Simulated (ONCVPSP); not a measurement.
Sb: ONCV pseudisation with BLYP, scalar-relativistic reference atom.

```json
{
 "Element": "antimony (Sb)",
 "Generator": "ONCVPSP 4.0.1",
 "Type": "optimised norm-conserving Vanderbilt (ONCV)",
 "Functional": "BLYP",
 "Relativity": "scalar-relativistic",
 "Frozen core": "[Kr] 4d10",
 "Valence charge": "5",
 "Reference configuration": "5s2 5p2.75 (charge +0.25)",
 "Partial waves": "5s: rc 1.60 bohr, ncon 5, nbas 9, qcut 5.1 1/bohr, 1 projector; 5p: rc 2.40 bohr, ncon 4, nbas 8, qcut 2.7 1/bohr, 1 projector; d scattering state at 0.19 Ha: rc 2.25 bohr, ncon 5, nbas 8, qcut 4.8 1/bohr, 1 projector",
 "Local potential": "polynomial inside 1.45 bohr (lpopt 5, dvloc0 4 Ha)",
 "Core correction": "Teter function, fcfact 4, rcfact 1.25"
}
```

All-electron outer shells of the reference configuration (BLYP, scalar-relativistic, ld1.x):

```
shell  level (eV)  outermost node (bohr)  outermost maximum (bohr)
   4p     -103.48                   0.39                      0.76
   4d      -35.25                   0.38                      0.84
   5s      -14.57                   0.95                      1.88
   5p       -6.38                   1.04                      2.32
```

(1) Does the generator finish with these settings?

Answers

(1) No. ONCVPSP 4.0.1 stopped with "ERROR pspot: first pseudo wave function has node, program will stop": the optimised pseudo-wave of the first projector has a node, so the radial equation cannot be inverted for a potential. It happened in the s channel.

Cost: the ONCVPSP run behind this lasted 0.3 s of wall time on one thread (processor not recorded).
